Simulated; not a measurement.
Rb+, configuration [Ar] 3d9 4s2 4p6 5s1 (not the ground configuration).

All-electron calculation, scalar-relativistic Kohn-Sham, BP86, spin-polarised, spherical densities, finite nucleus; open shells are filled with parallel spins first (spin-orbit coupling, left out, can overturn this in heavy ions); Fermi nuclear charge, rms radius 4.2036 fm. Program: a radial shooting solver on a logarithmic mesh with Libxc functionals.

Energy parts (hartree):
total: -2977.61190
kinetic: 3049.71726
electron-nucleus: -7144.32636
Hartree: 1217.22846
exchange-correlation: -100.23126

Orbitals (lengths in bohr, moments of r in powers of bohr; <r^-3> diverges for s and p1/2; r(90%) holds 90 % of the orbital's charge):
orbital  occ.  eigenvalue (hartree)  <r^-3>  r(90%)   <1/r>      <r>
1s up       1             -553.7534       -  0.0721   37.88  0.04029
1s down     1             -553.7525       -  0.0721   37.88  0.04029
2s up       1             -75.05033       -   0.275   8.432   0.1778
2s down     1             -75.00558       -   0.275   8.435   0.1778
2p up       3             -66.66299    1643   0.253   8.239   0.1551
2p down     3             -66.62924    1645   0.253   8.242   0.1550
3s up       1             -11.98790       -   0.750   2.836   0.5061
3s down     1             -11.92430       -   0.751   2.832   0.5066
3p up       3              -9.29408   255.9   0.778   2.687   0.5125
3p down     3              -9.23069   255.0   0.779   2.683   0.5131
3d up       5              -4.85897   32.33   0.826   2.441   0.5107
3d down     4              -4.79144   32.19   0.829   2.435   0.5122
4s up       1              -1.70219       -    2.03  0.9745    1.381
4s down     1              -1.69056       -    2.03  0.9717    1.383
4p up       3              -1.06305   29.58    2.38  0.8380    1.587
4p down     3              -1.05253   29.48    2.37  0.8378    1.585
4d up       0              -0.27134   1.294    4.51  0.4797    2.778
4d down     0              -0.25124   1.381    4.44  0.4915    2.723
5s up       1              -0.32209       -    5.61  0.3274    3.886
5p up       0              -0.21292   3.087    6.87  0.2674    4.745

The highest occupied level is 5s up at -8.765 eV. Spin moment in Bohr magnetons: 2. The spin density at the nucleus is 7.120 e/bohr^3 (1s -0.025, 2s -1.879, 3s 1.243, 4s 0.510, 5s 7.271). The density falls to 0.001 e/bohr^3 at r = 4.50 bohr. The electron density at the nucleus is 5.586e+04 e/bohr^3 (large components only). Summed over all electrons, <r^2> = 44.21 bohr^2, which gives a Langevin (diamagnetic) susceptibility term of -35 x 10^-6 cm^3/mol.

The calculation behind this took 0.2 s of wall time on one thread (processor not recorded).
